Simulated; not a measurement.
Relaxation of SeH2 (start shape: bent 120). Method: frozen-core CCSD(T)/def2-TZVP, restricted.

Input:
```yaml
crystal:
  periodic: [false, false, false]
  atoms:
    - { symbol: Se, position_ang: [0.0, 0.0, -0.51] }
    - { symbol: H, position_ang: [1.325, 0.0, 0.255] }
    - { symbol: H, position_ang: [-1.325, 0.0, 0.255] }
basis:
  gaussian: { orbitals: def2-TZVP }
correlation:
  method: ccsd_t
scf:
  omitted_lower_state_checks: [cluster_reference, increment]
magnetization:
  spin_polarized: false
relax:
  f_tol: 0.004
  max_steps: 150
  escape_saddle: false
```

Output:

```
[...]
cycle   1  -7.76368934 eV  change   -1.7e-1 eV  update   5.8e-2  0.02 s
cycle   2  -8.00915997 eV  change   -2.5e-1 eV  update   1.7e-2  0.02 s
cycle   3  -8.01381490 eV  change   -4.7e-3 eV  update   6.0e-3  0.02 s
cycle   4  -8.01465802 eV  change   -8.4e-4 eV  update   1.6e-3  0.02 s
cycle   5  -8.01423520 eV  change    4.2e-4 eV  update   4.1e-4  0.02 s
cycle   6  -8.01413516 eV  change    1.0e-4 eV  update   1.5e-4  0.02 s
cycle   7  -8.01415941 eV  change   -2.4e-5 eV  update   3.8e-5  0.02 s
cycle   8  -8.01416606 eV  change   -6.6e-6 eV  update   9.5e-6  0.02 s
cycle   9  -8.01416325 eV  change    2.8e-6 eV  update   2.5e-6  0.02 s
perturbative tasks: 0 of 100
perturbative tasks: 32 of 100
perturbative tasks: 64 of 100
perturbative tasks: 96 of 100
perturbative correction -0.25308802 eV, -0.0093008131 hartree
the calculation of the forces begins
relax step   3: F+E_penalty+E_count = -65342.81714260 eV  Δ(F+E_penalty+E_count) = -4.045e-2 eV  max|allowed force component| = 8.780e-1 eV/Å  Δτ_max = 0.0141 Å  (50 SCF iters, accepted)
these checks for a lower state are left out or cut short: starts, cluster_reference, orbital_swaps, neighbouring_geometries, increment
integrals: 0.02 GiB planned
452 factors; integrals over basis functions are off by at most 2.6e-4 eV
mean field: 0.10 GiB planned
mean field -65334.63012702 eV, -2401.0033717652 hartree, gradient 1.9e-6 eV, S^2 0.000000; 0 other end points of the search recorded, 0 dependent functions left out
9 core orbitals not correlated
reference -65334.63012702 eV, -2401.0033717652 hartree; 9, 9 occupied and 42, 42 virtual orbitals, 452 factors
densities: 0.12 GiB planned
second order -7.59839995 eV of doubles, -0.00000000 eV of singles
coupled cluster: 0.10 GiB planned
cycle   1  -7.76132646 eV  change   -1.6e-1 eV  update   5.6e-2  0.02 s
cycle   2  -7.99881275 eV  change   -2.4e-1 eV  update   1.7e-2  0.02 s
cycle   3  -8.00281577 eV  change   -4.0e-3 eV  update   5.7e-3  0.02 s
cycle   4  -8.00322044 eV  change   -4.0e-4 eV  update   1.5e-3  0.02 s
cycle   5  -8.00278084 eV  change    4.4e-4 eV  update   3.8e-4  0.02 s
cycle   6  -8.00266018 eV  change    1.2e-4 eV  update   1.3e-4  0.02 s
cycle   7  -8.00267956 eV  change   -1.9e-5 eV  update   3.0e-5  0.02 s
cycle   8  -8.00268380 eV  change   -4.2e-6 eV  update   7.5e-6  0.02 s
cycle   9  -8.00268123 eV  change    2.6e-6 eV  update   1.9e-6  0.02 s
perturbative tasks: 0 of 100
perturbative tasks: 32 of 100
perturbative tasks: 64 of 100
perturbative tasks: 96 of 100
perturbative correction -0.24942532 eV, -0.0091662114 hartree
the calculation of the forces begins
relax step   4: F+E_penalty+E_count = -65342.88223357 eV  Δ(F+E_penalty+E_count) = -6.509e-2 eV  max|allowed force component| = 1.289e-1 eV/Å  Δτ_max = 0.0955 Å  (50 SCF iters, accepted)
these checks for a lower state are left out or cut short: starts, cluster_reference, orbital_swaps, neighbouring_geometries, increment
integrals: 0.02 GiB planned
452 factors; integrals over basis functions are off by at most 2.6e-4 eV
mean field: 0.10 GiB planned
mean field -65334.62970391 eV, -2401.0033562163 hartree, gradient 8.2e-7 eV, S^2 0.000000; 0 other end points of the search recorded, 0 dependent functions left out
9 core orbitals not correlated
reference -65334.62970391 eV, -2401.0033562163 hartree; 9, 9 occupied and 42, 42 virtual orbitals, 452 factors
densities: 0.12 GiB planned
second order -7.59753639 eV of doubles, -0.00000000 eV of singles
coupled cluster: 0.10 GiB planned
cycle   1  -7.76141556 eV  change   -1.6e-1 eV  update   5.7e-2  0.02 s
cycle   2  -7.99978482 eV  change   -2.4e-1 eV  update   1.7e-2  0.02 s
cycle   3  -8.00386214 eV  change   -4.1e-3 eV  update   5.7e-3  0.02 s
cycle   4  -8.00431288 eV  change   -4.5e-4 eV  update   1.5e-3  0.02 s
cycle   5  -8.00387415 eV  change    4.4e-4 eV  update   3.8e-4  0.02 s
cycle   6  -8.00375526 eV  change    1.2e-4 eV  update   1.3e-4  0.02 s
cycle   7  -8.00377513 eV  change   -2.0e-5 eV  update   3.1e-5  0.02 s
cycle   8  -8.00377939 eV  change   -4.3e-6 eV  update   7.7e-6  0.02 s
cycle   9  -8.00377706 eV  change    2.3e-6 eV  update   2.0e-6  0.02 s
perturbative tasks: 0 of 100
perturbative tasks: 32 of 100
perturbative tasks: 64 of 100
perturbative tasks: 96 of 100
perturbative correction -0.24982354 eV, -0.0091808457 hartree
the calculation of the forces begins
mean field evaluation 64: about -65334.6297 eV, gradient 8.2e-7 eV
relax step   5: F+E_penalty+E_count = -65342.88330451 eV  Δ(F+E_penalty+E_count) = -1.071e-3 eV  max|allowed force component| = 5.611e-3 eV/Å  Δτ_max = 0.0100 Å  (40 SCF iters, accepted)
these checks for a lower state are left out or cut short: starts, cluster_reference, orbital_swaps, neighbouring_geometries, increment
integrals: 0.02 GiB planned
452 factors; integrals over basis functions are off by at most 2.6e-4 eV
mean field: 0.10 GiB planned
mean field -65334.62980285 eV, -2401.0033598522 hartree, gradient 9.0e-7 eV, S^2 0.000000; 0 other end points of the search recorded, 0 dependent functions left out
9 core orbitals not correlated
reference -65334.62980285 eV, -2401.0033598522 hartree; 9, 9 occupied and 42, 42 virtual orbitals, 452 factors
densities: 0.12 GiB planned
second order -7.59751112 eV of doubles, -0.00000000 eV of singles
coupled cluster: 0.10 GiB planned
cycle   1  -7.76136880 eV  change   -1.6e-1 eV  update   5.7e-2  0.02 s
cycle   2  -7.99970842 eV  change   -2.4e-1 eV  update   1.7e-2  0.03 s
cycle   3  -8.00378230 eV  change   -4.1e-3 eV  update   5.7e-3  0.03 s
cycle   4  -8.00423205 eV  change   -4.5e-4 eV  update   1.5e-3  0.03 s
cycle   5  -8.00379331 eV  change    4.4e-4 eV  update   3.8e-4  0.03 s
cycle   6  -8.00367402 eV  change    1.2e-4 eV  update   1.3e-4  0.03 s
cycle   7  -8.00369406 eV  change   -2.0e-5 eV  update   3.1e-5  0.02 s
cycle   8  -8.00369851 eV  change   -4.5e-6 eV  update   7.7e-6  0.03 s
cycle   9  -8.00369588 eV  change    2.6e-6 eV  update   2.0e-6  0.03 s
perturbative tasks: 0 of 100
perturbative tasks: 32 of 100
perturbative tasks: 64 of 100
perturbative tasks: 96 of 100
perturbative correction -0.24980621 eV, -0.0091802089 hartree
the calculation of the forces begins
relax step   6: F+E_penalty+E_count = -65342.88330495 eV  Δ(F+E_penalty+E_count) = -4.375e-7 eV  max|allowed force component| = 1.898e-4 eV/Å  Δτ_max = 0.0001 Å  (33 SCF iters, accepted)
these checks for a lower state are left out or cut short: cluster_reference, increment
integrals: 0.02 GiB planned
452 factors; integrals over basis functions are off by at most 2.6e-4 eV
mean field: 0.10 GiB planned
mean field -65334.62980285 eV, -2401.0033598522 hartree, gradient 9.0e-7 eV, S^2 0.000000; 1 other end points of the search recorded, 0 dependent functions left out
9 core orbitals not correlated
reference -65334.62980285 eV, -2401.0033598522 hartree; 9, 9 occupied and 42, 42 virtual orbitals, 452 factors
densities: 0.12 GiB planned
second order -7.59751112 eV of doubles, -0.00000000 eV of singles
coupled cluster: 0.10 GiB planned
cycle   1  -7.76136880 eV  change   -1.6e-1 eV  update   5.7e-2  0.02 s
cycle   2  -7.99970842 eV  change   -2.4e-1 eV  update   1.7e-2  0.02 s
cycle   3  -8.00378230 eV  change   -4.1e-3 eV  update   5.7e-3  0.02 s
cycle   4  -8.00423205 eV  change   -4.5e-4 eV  update   1.5e-3  0.02 s
cycle   5  -8.00379331 eV  change    4.4e-4 eV  update   3.8e-4  0.02 s
cycle   6  -8.00367402 eV  change    1.2e-4 eV  update   1.3e-4  0.02 s
cycle   7  -8.00369406 eV  change   -2.0e-5 eV  update   3.1e-5  0.02 s
cycle   8  -8.00369851 eV  change   -4.5e-6 eV  update   7.7e-6  0.02 s
cycle   9  -8.00369588 eV  change    2.6e-6 eV  update   2.0e-6  0.02 s
perturbative tasks: 0 of 100
perturbative tasks: 32 of 100
perturbative tasks: 64 of 100
perturbative tasks: 96 of 100
perturbative correction -0.24980621 eV, -0.0091802089 hartree
the calculation of the forces begins
Total energy: -65342.88330495 eV, -2401.3066704597 hartree
Atom 0 at    -0.000000    -0.000000    -0.682325 Å, force    -0.000000    -0.000000     0.000190 eV/Å
Atom 1 at     1.049932     0.000000     0.341162 Å, force    -0.000030    -0.000000    -0.000095 eV/Å
Atom 2 at    -1.049932     0.000000     0.341162 Å, force     0.000030    -0.000000    -0.000095 eV/Å
Dipole moment:     0.000000     0.000000     0.168682 e Å
Checks for a lower state left out: cluster_reference, increment
```

Vibrations at the relaxed geometry, end of the output:

```
cycle   5  -8.00340017 eV  change    4.4e-4 eV  update   3.8e-4  0.02 s
cycle   6  -8.00328108 eV  change    1.2e-4 eV  update   1.3e-4  0.02 s
cycle   7  -8.00330074 eV  change   -2.0e-5 eV  update   3.1e-5  0.02 s
cycle   8  -8.00330541 eV  change   -4.7e-6 eV  update   7.7e-6  0.02 s
cycle   9  -8.00330278 eV  change    2.6e-6 eV  update   2.0e-6  0.02 s
perturbative tasks: 0 of 100
perturbative tasks: 32 of 100
perturbative tasks: 64 of 100
perturbative tasks: 96 of 100
perturbative correction -0.24973581 eV, -0.0091776216 hartree
the calculation of the forces begins
Total energy: -65342.88330500 eV, -2401.3066704615 hartree
Atom 0 at     0.000000     0.000000    -0.682325 Å, force     0.000000    -0.000000     0.000189 eV/Å
Atom 1 at     1.049932     0.000000     0.341162 Å, force    -0.000029    -0.000000    -0.000095 eV/Å
Atom 2 at    -1.049932     0.000000     0.341162 Å, force     0.000029    -0.000000    -0.000095 eV/Å
Dipole moment:     0.000000     0.000000     0.168682 e Å
Vibrations: 1079.07 2456.60 2470.14 cm⁻¹, zero-point energy 0.372312 eV
Checks for a lower state left out: cluster_reference, increment
```

Outcome: the intended bonds are there, in a shape that is bent, 91°; minimum. Bonds are judged by distance (1.2 times the sum of covalent radii, 1.32 for bridging hydrogen, 1.5 where pieces are held stiffly; atoms across a flat four-ring of two O, N, S or halogen bridges, and doubly bridged s-block atoms, are not joined).
